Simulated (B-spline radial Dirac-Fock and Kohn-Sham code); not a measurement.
## Elastic scattering of 151 keV electrons by atomic dubnium

Method: relativistic (Dirac) partial waves in the static field of the Dirac-Fock atom with Furness-McCarthy exchange, without polarisation or absorption potentials. Computed with a radial B-spline solver.

| θ (°) | dσ/dΩ (a₀²/sr) | Sherman function |
| --- | --- | --- |
| 5 | 2.29 | 0.000 |
| 10 | 0.236 | 0.000 |
| 15 | 0.0597 | -0.001 |
| 20 | 0.0212 | 0.004 |
| 25 | 0.00939 | 0.015 |
| 30 | 0.00482 | 0.034 |
| 35 | 0.00276 | 0.058 |
| 40 | 0.00173 | 0.081 |
| 45 | 0.00118 | 0.096 |
| 50 | 0.000857 | 0.096 |
| 55 | 0.000660 | 0.078 |
| 60 | 0.000531 | 0.044 |
| 65 | 0.000441 | -0.004 |
| 70 | 0.000376 | -0.064 |
| 75 | 0.000327 | -0.131 |
| 80 | 0.000288 | -0.202 |
| 85 | 0.000257 | -0.275 |
| 90 | 0.000231 | -0.346 |
| 95 | 0.000209 | -0.414 |
| 100 | 0.000191 | -0.477 |
| 105 | 0.000176 | -0.533 |
| 110 | 0.000162 | -0.580 |
| 115 | 0.000151 | -0.617 |
| 120 | 0.000141 | -0.642 |
| 125 | 0.000132 | -0.654 |
| 130 | 0.000125 | -0.654 |
| 135 | 0.000119 | -0.639 |
| 140 | 0.000113 | -0.611 |
| 145 | 0.000109 | -0.569 |
| 150 | 0.000105 | -0.515 |
| 155 | 0.000102 | -0.448 |
| 160 | 9.95e-05 | -0.372 |
| 165 | 9.76e-05 | -0.287 |
| 170 | 9.63e-05 | -0.195 |
| 175 | 9.56e-05 | -0.099 |

The total elastic cross section is 0.885 a₀², the first transport cross section 0.00465 a₀² and the second, weighted with (3/2) sin²θ, 0.00969 a₀². The mean deflection is ⟨1 − cos θ⟩ = 0.00525, and 0.11 % of the collisions scatter beyond 90°.
